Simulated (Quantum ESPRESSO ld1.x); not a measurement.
Input (ld1.x (Quantum ESPRESSO 7.5)):

```
 &input
    atom='Cf',
    iswitch=1,
    rel=1,
    dft='REVPBE',
    config='[Kr] 4d10 4f1',
    verbosity='high',
    prefix='ld1',
    max_out_wfc=37,
    file_charge='ld1.rho',
 /
```

Command: `OMP_NUM_THREADS=1 ld1.x < ld1.in > ld1.out`

Output:

```
     Program LD1 v.7.5 starts

     --------------------------- All-electron run ----------------------------

     scalar relativistic calculation

     atomic number is 98.00
     dft =REVPBE   lsd =0 sic =0 latt =0  beta=0.20 tr2=1.0E-14
     Exchange-correlation= REVPBE
                           (   1   4   4   4   0   0   0)
     mesh =2149 r(mesh) =  99.38811 a.u. xmin = -8.00 dx = 0.00800
     1 Ry =  13.60569312 eV, c = 137.03599908

     n l     nl                  e(Ry)          e(Ha)          e(eV)
     1 0     1S 1( 2.00)  -10167.256459385   -5083.628229693-138332.5712892
     2 0     2S 1( 2.00)   -2096.492556500   -1048.246278250 -28524.2343584
     2 1     2P 1( 6.00)   -1731.451063433    -865.725531716 -23557.5918265
     3 0     3S 1( 2.00)    -673.328853880    -336.664426940  -9161.1057567
     3 1     3P 1( 6.00)    -573.044425083    -286.522212541  -7796.6665935
     4 0     4S 1( 2.00)    -293.718092932    -146.859046466  -3996.2382371
     4 1     4P 1( 6.00)    -258.311277711    -129.155638855  -3514.5039747
     3 2     3D 1(10.00)    -496.407144651    -248.203572325  -6753.9632742
     4 2     4D 1(10.00)    -228.119531292    -114.059765646  -3103.7243381
     4 3     4F 1( 1.00)    -201.042045243    -100.521022622  -2735.3163724

     final scf error:  8.9E-15 reached in  41 iterations

     Etot =  -62313.348007 Ry,  -31156.674003 Ha, -847816.290448 eV

     Ekin =   76429.823132 Ry,   38214.911566 Ha, 1039880.718980 eV
     Encl = -151177.392509 Ry,  -75588.696255 Ha,-2056873.209618 eV
     Eh   =   13287.632706 Ry,    6643.816353 Ha,  180787.452927 eV
     Exc  =    -853.411335 Ry,    -426.705668 Ha,  -11611.252736 eV

     normalization and overlap integrals

     s(1S/1S) =  1.000000  <r> =   0.0124  <r2> =    0.0002  r(max) =   0.0072
     s(1S/2S) = -0.063829
     s(1S/3S) = -0.027904
     s(1S/4S) = -0.015178
     s(2S/2S) =  1.000000  <r> =   0.0519  <r2> =    0.0032  r(max) =   0.0438
     s(2S/3S) = -0.018629
     s(2S/4S) = -0.009602
     s(2P/2P) =  1.000000  <r> =   0.0494  <r2> =    0.0030  r(max) =   0.0382
     s(2P/3P) = -0.013735
     s(2P/4P) = -0.006897
     s(3S/3S) =  1.000000  <r> =   0.1333  <r2> =    0.0204  r(max) =   0.1238
     s(3S/4S) = -0.007223
     s(3P/3P) =  1.000000  <r> =   0.1388  <r2> =    0.0224  r(max) =   0.1278
     s(3P/4P) = -0.005966
     s(4S/4S) =  1.000000  <r> =   0.2734  <r2> =    0.0842  r(max) =   0.2669
     s(4P/4P) =  1.000000  <r> =   0.2914  <r2> =    0.0962  r(max) =   0.2845
     s(3D/3D) =  1.000000  <r> =   0.1265  <r2> =    0.0186  r(max) =   0.1047
     s(3D/4D) = -0.004469
     s(4D/4D) =  1.000000  <r> =   0.2920  <r2> =    0.0975  r(max) =   0.2822
     s(4F/4F) =  1.000000  <r> =   0.2690  <r2> =    0.0819  r(max) =   0.2329

     ------------------------ End of All-electron run ------------------------
```

Run on one thread of a shared host, so times are rough (Intel(R) Xeon(R) Processor @ 2.60GHz): 0.81 s of CPU time, 0.84 s wall, 41 iterations on 2149 mesh points.
